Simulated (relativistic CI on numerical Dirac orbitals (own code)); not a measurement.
## Electric-dipole transitions in Es43+

Method of calculation: Dirac-Coulomb-Breit CI, separate exchange-only KLI orbitals for each configuration, model QED (radiative potential, 1s self-energy scaled to tabulated hydrogen-like ionisation energies), unscaled Slater integrals (own radial code, finite nucleus).

Configuration list (outside the closed core [Ar] 3d10): 4s2 4p6 4d10 4f10, 4s2 4p6 4d9 4f11, 4s2 4p6 4d10 4f9 5s, 4s2 4p6 4d8 4f12, 4s2 4p6 4d10 4f8 5s2, 4s2 4p6 4d10 4f9 5p, 4s2 4p5 4d10 4f11, 4s2 4p6 4d10 4f8 5s 5p, 4s2 4p6 4d9 4f10 5s, 4s2 4p4 4d10 4f12, 4s 4p6 4d10 4f11, 4s2 4p5 4d9 4f12, 4p6 4d10 4f12, 4s 4p6 4d9 4f12, 4p6 4d10 4f11 5s, 4p6 4d10 4f11 5p. Levels of other configurations are missing.

| λ vac (Å) | Lower | Upper | A (s⁻¹) | log gf | S velocity/length |
| --- | --- | --- | --- | --- | --- |
| 30.852 | 4s2 4p6 4d10 4f10 5I_8 [1] | 4s2 4p6 4d9 4f11 3I°_7 [375] | 1.27e+10 | -1.57 | 0.69 |
| 31.500 | 4s2 4p6 4d10 4f10 5I_8 [1] | 4s2 4p6 4d9 4f11 3I°_7 [316] | 1.85e+10 | -1.38 | 0.84 |
| 31.525 | 4s2 4p6 4d10 4f10 3G_5 [2] | 4s2 4p6 4d9 4f11 3H°_6 [362] | 7.52e+11 | 0.16 | 1.10 |
| 31.687 | 4s2 4p6 4d10 4f10 5I_8 [1] | 4s2 4p6 4d9 4f11 5K°_9 [300] | 4.02e+11 | 0.06 | 1.18 |
| 31.702 | 4s2 4p6 4d10 4f10 3H_6 [4] | 4s2 4p6 4d9 4f11 3I°_7 [375] | 5.30e+11 | 0.08 | 1.15 |
| 31.802 | 4s2 4p6 4d10 4f10 3F_4 [5] | 4s2 4p6 4d9 4f11 3G°_5 [382] | 2.79e+11 | -0.33 | 1.09 |
| 31.809 | 4s2 4p6 4d10 4f10 3F_4 [5] | 4s2 4p6 4d9 4f11 3G°_5 [380] | 1.17e+11 | -0.71 | 1.09 |
| 31.866 | 4s2 4p6 4d10 4f10 3H_6 [4] | 4s2 4p6 4d9 4f11 3H°_6 [362] | 5.32e+10 | -0.98 | 0.95 |
| 31.880 | 4s2 4p6 4d10 4f10 3F_4 [6] | 4s2 4p6 4d9 4f11 3G°_5 [382] | 7.57e+10 | -0.90 | 1.07 |
| 31.887 | 4s2 4p6 4d10 4f10 3F_4 [6] | 4s2 4p6 4d9 4f11 3G°_5 [380] | 2.88e+10 | -1.32 | 1.07 |
| 31.975 | 4s2 4p6 4d10 4f10 3G_5 [2] | 4s2 4p6 4d9 4f11 3H°_6 [322] | 2.45e+11 | -0.31 | 1.10 |
| 32.019 | 4s2 4p6 4d10 4f10 3D_2 [3] | 4s2 4p6 4d9 4f11 3P°_2 [325] | 3.36e+10 | -1.59 | 0.93 |
| 32.021 | 4s2 4p6 4d10 4f10 3G_5 [2] | 4s2 4p6 4d10 4f9 5s 3H°_6 [317] | 9.91e+09 | -1.70 | 1.11 |
| 32.325 | 4s2 4p6 4d10 4f10 3H_6 [4] | 4s2 4p6 4d9 4f11 3H°_6 [322] | 9.64e+09 | -1.71 | 1.08 |
| 32.339 | 4s2 4p6 4d10 4f10 1D_2 [8] | 4s2 4p6 4d9 4f11 3D°_3 [373] | 9.40e+10 | -0.99 | 1.05 |
| 32.386 | 4s2 4p6 4d10 4f10 3H_6 [4] | 4s2 4p6 4d9 4f11 3I°_7 [316] | 1.16e+11 | -0.56 | 1.13 |
| 32.456 | 4s2 4p6 4d10 4f10 3F_4 [6] | 4s2 4p6 4d9 4f11 3F°_4 [330] | 4.24e+10 | -1.22 | 0.96 |
| 33.528 | 4s2 4p6 4d10 4f10 5I_8 [9] | 4s2 4p6 4d9 4f11 5K°_9 [300] | 2.39e+10 | -1.12 | 1.05 |
| 33.596 | 4s2 4p6 4d10 4f10 5G_6 [12] | 4s2 4p6 4d9 4f11 3I°_7 [316] | 1.86e+10 | -1.33 | 1.04 |
| 34.198 | 4s2 4p6 4d10 4f10 3L_9 [16] | 4s2 4p6 4d9 4f11 5L°_10 [282] | 9.22e+09 | -1.47 | 1.10 |

Terms are leading LS components. Brackets give the number of a level in order of energy, since labels repeat. The list gives strong lines, with weight on those to low levels, among the lowest 400 of 9825 levels, so that lines to higher ones, which can be the strongest, are missing. Levels whose partners in the same complex of configurations lie outside the list can be far off, and so can their lines. Rates are taken at the computed energies, electric ones in the length gauge. A velocity-to-length ratio far from 1 marks an uncertain rate.

At this charge energies of transitions that change n are usually good to better than 1 %, and those within a shell (Δn = 0) to a few per cent.

LS names give the leading component of a level, which can be under half, so a name can repeat, a term be missing and a line seem to break the LS rules.

Cost: the calculation behind this took 18 s on one thread (processor not recorded).
